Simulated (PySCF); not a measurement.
A species of formula C7H15P has this rotational fingerprint, computed with PBE0-D3(BJ)/def2-SVP geometry optimisation, gas phase in PySCF:

* Rotational constants: A = 4309, B = 589.5, C = 563.6 MHz
* Dipole components: |μa| = 0.23 D, |μb| = 1.45 D, |μc| = 0.22 D
* Inertial defect: -77.87 u·Å²
* κ: -0.99

**Question.** Which structure is it? (One computed conformer of each.)
A. `[CH2:1]=[C:2]([CH3:3])[PH:4][CH2:5][CH2:6][CH2:7][CH3:8]` with C1–C2–P4–C5 -116°, C2–P4–C5–C6 -168°, P4–C5–C6–C7 -176°, C5–C6–C7–C8 180°
B. `[CH3:1][CH2:2][CH2:3][P:4]1[CH2:5][CH:6]([CH3:7])[CH2:8]1` with C1–C2–C3–P4 177°, C2–C3–P4–C5 162°, C3–P4–C5–C6 -83°, P4–C5–C6–C7 -143°, C5–C6–C8–P4 18°, C3–P4–C8–C6 83°
C. `C=CP(C)(C)(C)C=C`
D. `[CH3:1][P:2]1[CH2:3][CH2:4][CH2:5][CH2:6][CH2:7][CH2:8]1` with C1–P2–C3–C4 -175°, P2–C3–C4–C5 60°, C3–C4–C5–C6 -70°, C4–C5–C6–C7 93°

**Answer.** A. It is C=C(C)PCCCC, a near-prolate asymmetric top, point group C1. The candidates at the same level (rigid rotor, commonest isotopes):

| SMILES | A (MHz) | B (MHz) | C (MHz) | μa (D) | μb (D) | μc (D) | Δ (u·Å²) | point group | rotor |
| --- | --- | --- | --- | --- | --- | --- | --- | --- | --- |
| CP1CCCCCC1 | 2490 | 1414 | 1021 | 0.12 | 0.13 | 1.15 | -65.48 | C1 | asymmetric top |
| CCCP1CC(C)C1 | 3536 | 815.0 | 770.2 | 0.16 | 1.24 | 0.60 | -106.85 | C1 | near-prolate asymmetric top |
| C=CP(C)(C)(C)C=C | 2162 | 1308 | 1189 | 0.00 | 0.01 | 0.24 | -195.00 | – | asymmetric top |
| C=C(C)PCCCC | 4309 | 589.5 | 563.6 | 0.23 | 1.45 | 0.22 | -77.87 | C1 | near-prolate asymmetric top |

`C=CP(C)(C)(C)C=C` has B 122 % too high; `CP1CCCCCC1` has B 140 % too high; `CCCP1CC(C)C1` has B 38 % too high. No structure here is proved a minimum.

Cost: 4 timed runs behind this (PBE0-D3(BJ)/def2-SVP geometry optimisation; inputs of 23 atoms) took 2.5 to 3 min of wall time each, on one thread of various Arm Neoverse and Intel Xeon processors. The hosts were shared with other jobs, which can slow a run.
